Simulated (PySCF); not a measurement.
Frontier orbitals and the lowest excitations

Compound: [Nb(CO)6]-, C6NbO6 (charge -1 and singlet state).
Structure used (PBE0-D3(BJ)/def2-SVP), in Å, numbered top down from 1:
```
atom  x, y, z in Å
Nb1    0.003   -0.004    0.002
C2    -0.016   -0.016    2.121
O3    -0.030   -0.023    3.277
C4     0.018    0.010   -2.117
O5     0.026    0.019   -3.273
C6     2.122   -0.004    0.016
O7     3.278   -0.003    0.025
C8    -2.117   -0.006   -0.019
O9    -3.272   -0.009   -0.034
C10    0.000    2.115    0.016
O11   -0.002    3.271    0.024
C12    0.008   -2.123   -0.007
O13    0.012   -3.279   -0.010
```

Computed with PySCF, TDDFT B3LYP/def2-SVPD, vertical, gas phase, core orbitals frozen in the response, def2 core potentials past Kr. Spin–orbit coupling is left out. The geometry's basis has no diffuse functions, a weakness for an anion.

Kohn–Sham orbitals with the atoms that hold most of them (Löwdin shares over 4%, at most four atoms):

```json
{"orbital": "LUMO+2", "ε (eV)": "2.17", "atoms": "C8 11%, C6 11%, C2 10%, C4 10%"}
{"orbital": "LUMO+1", "ε (eV)": "2.17", "atoms": "C10 12%, C12 12%, C2 9%, C4 9%"}
{"orbital": "LUMO", "ε (eV)": "2.17", "atoms": "C8 10%, C6 10%, C4 10%, C2 10%"}
{"orbital": "HOMO", "ε (eV)": "-1.69", "atoms": "Nb1 41%, C2 8%, C4 8%, C8 6%"}
{"orbital": "HOMO-1", "ε (eV)": "-1.69", "atoms": "Nb1 41%, C10 8%, C12 8%, C6 6%"}
{"orbital": "HOMO-2", "ε (eV)": "-1.69", "atoms": "Nb1 41%, C4 7%, C2 7%, C8 6%"}
{"orbital": "HOMO-3", "ε (eV)": "-6.76", "atoms": "Nb1 17%, C12 16%, C10 16%, C6 12%"}
```

Within 0.005 eV of a neighbour in this list lie HOMO-2/HOMO-1/HOMO and LUMO/LUMO+1/LUMO+2 (point group found: Oh); within a degenerate set the shares of single atoms can hang on how the components are chosen.

(1) The HOMO–LUMO gap is 3.86 eV. Where does the response calculation put the lowest singlet, and from which orbitals?

Answers

(1) S1 is at 2.69 eV (f = 0.0000), 1.17 eV below the gap, made of HOMO-2/HOMO-1/HOMO→LUMO/LUMO+1/LUMO+2 (≥77%). S1/S2 lie within about 0.01 eV of each other. 

For S1 the Löwdin share of niobium is 41% in HOMO and at most 10% in LUMO.

Next come S2 at 2.69 eV (f 0.0000), HOMO-2/HOMO-1/HOMO→LUMO/LUMO+1/LUMO+2 (≥71%); S3 at 2.79 eV (f 0.0000), HOMO-2/HOMO-1/HOMO→LUMO/LUMO+1/LUMO+2 (≥87%); S4 at 2.79 eV (f 0.0000), HOMO-2/HOMO-1/HOMO→LUMO/LUMO+1/LUMO+2 (≥57%); S5 at 2.79 eV (f 0.0000), HOMO-2/HOMO-1/HOMO→LUMO/LUMO+1/LUMO+2 (≥71%).

Orbitals of the list HOMO-3 to LUMO+2 that lie within 0.01 eV of each other are written together with a slash and their weights summed (≥ marks a lower bound); for degenerate orbitals outside that list single weights are arbitrary.

Löwdin shares depend on the basis, the more so with diffuse functions.

On AMD EPYC, one thread, shared host with 64 logical CPUs at a one-minute load of 58, this took 3.3 min of wall time (grids of density and orbitals included) and 1.5 GiB of memory at its peak.
